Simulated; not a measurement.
Starting geometry of a relaxation: C5H11Si (intended: SMILES C=[C][Si](C)(C)C), flat 2D drawing taken as the geometry.

```xyz
17

C      2.7386    -0.6548     0.0000
C      1.0895    -1.3039     0.0000
Si    -0.2972    -0.2004     0.0000
C     -1.6840     0.9032     0.0000
C     -1.4008    -1.5871     0.0000
C      0.8064     1.1864     0.0000
H      3.5887    -1.3312     0.0000
H      2.9000     0.4233     0.0000
H     -2.5337     1.5795     0.0000
H     -2.4582     0.1428     0.0000
H     -1.1168     1.8283     0.0000
H     -2.0768    -2.4365     0.0000
H     -2.3265    -1.0195     0.0000
H     -0.5509    -2.2634     0.0000
H      1.4825     2.0359     0.0000
H      0.0450     1.9616     0.0000
H      1.7944     0.7359     0.0000
```
Charge 0, spin multiplicity 2.

Does this structure survive relaxation with PBE-D3(BJ)/def2-TZVP, unrestricted, and what comes out?

After 77 energy evaluations the energy has fallen by 377.7 kcal/mol and it ends as a complex of C4H8Si + CH3 (closest contact C4···H16 2.7 Å). Against the intended bonding: No longer counted as bonds: Si3–C4 (1.77 → 4.33 Å), C5–H14 (1.09 → 3.26 Å). Newly counted as bonds: C2–H14 (1.90 → 1.10 Å). The end point (C1): not proven a minimum (small imaginary modes left: 11i cm⁻¹).

Final geometry:
```xyz
17

C      3.0296    -1.4231    -0.0107
C      1.7596    -1.8589     0.0690
Si     0.2833    -0.7538     0.0771
C     -2.9040     2.1719    -0.1467
C     -1.3004    -1.4097     0.1855
C      0.6510     1.0761    -0.0381
H      3.8815    -2.1081    -0.0123
H      3.2719    -0.3588    -0.0777
H     -2.9548     3.2482    -0.2918
H     -2.8723     1.5068    -1.0064
H     -2.9221     1.7570     0.8583
H     -1.4697    -2.4859     0.2512
H     -2.2000    -0.7939     0.1955
H      1.5799    -2.9381     0.1342
H      1.2592     1.4155     0.8133
H     -0.2937     1.6400    -0.0402
H      1.2013     1.3148    -0.9601
```

Another start of this set ends 51.9 kcal/mol lower at this level (the intended structure, SMILES C=[C][Si](C)(C)C; Cs). At the end point <S²> = 0.75. The run left the plane of its flat start without a push: numerical noise or an electronic solution of lower symmetry broke it. Which piece holds the spin is not read from the run. Distances between the pieces and their soft modes are only loosely converged. Bonds are judged by distance (1.2 times the sum of covalent radii, 1.32 for bridging hydrogen, 1.5 where pieces are held stiffly; atoms across a flat four-ring of two O, N, S or halogen bridges, and doubly bridged s-block atoms, are not joined).
